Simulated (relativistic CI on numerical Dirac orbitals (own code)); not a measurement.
## One change at a time: Cf4+

Base calculation: Dirac-Coulomb-Breit CI, KLI orbitals optimised for each configuration, model QED, valence Slater integrals scaled by 0.85, P86 correlation energy added to each configuration.

Configuration list (outside the closed core [Xe] 4f14 5d10 6s2): 5f⁸6p⁶, 5f⁷6p⁶7s, 5f⁹6p⁵, 5f⁷6p⁶8s. The list is cut by size and lacks configurations that can hold low levels.

Variants: (1) self-excluded LDA correlation estimate; (2) valence Slater integrals scaled by 0.75; (3) configuration mixing switched off. Shifts of the energy above 5f⁸6p⁶ ⁷F6, in cm⁻¹, for the lowest level and the first level of each name with at least 55 % of one term (blank where a level changes its place among those of its configuration and J or its character, or is not in the variant):

```csv
Level,Base,Δ(1),Δ(2),Δ(3)
5f⁸6p⁶ ⁷F6,0.0,0.0,0.0,0.0
5f⁸6p⁶ ⁷F5,5963.0,+0.2,+314.7,-97.2
5f⁸6p⁶ ⁷F3,8819.5,-0.1,+25.1,+60.0
5f⁸6p⁶ ⁷F1,11195.4,-0.2,+15.2,+102.3
5f⁸6p⁶ ⁷F0,11453.1,-0.2,-164.0,+94.3
5f⁸6p⁶ ⁵L10,22007.9,+0.2,-2062.6,-114.0
5f⁸6p⁶ ⁵L9,25587.8,-0.1,-2110.5,+22.5
5f⁸6p⁶ ⁵G2,26600.1,-1.4,-2121.9,+799.1
5f⁸6p⁶ ³O11,40034.3,+0.2,-3101.8,-148.3
5f⁸6p⁶ ³O12,40132.4,+0.4,-3099.6,-222.8
5f⁸6p⁶ ⁵D0,41815.4,-2.2,-3547.3,+1229.7
```

At this charge configurations can still be misplaced by up to about 7 % of their energy. Levels and lines within the n = 5 or 6 shells can be off by up to 10 % or somewhat more, and those that change n by about 2 %, since core polarisation is missing.

Ionisation energy from the two ground configurations alone: base 53.55 eV; self-excluded LDA correlation estimate 53.82 eV; valence Slater integrals scaled by 0.75 53.88 eV. The NIST ASD value (theoretical) is 51.9 eV. The gap of more than 2 % comes from missing correlation, or from a tabulated value that is itself an estimate.

LS names give the leading component of a level, which can be under half, so a name can repeat, a term be missing and a line seem to break the LS rules.

Timing: 4 timed runs behind this took 2.9 s of wall time each, on one thread (processor not recorded).
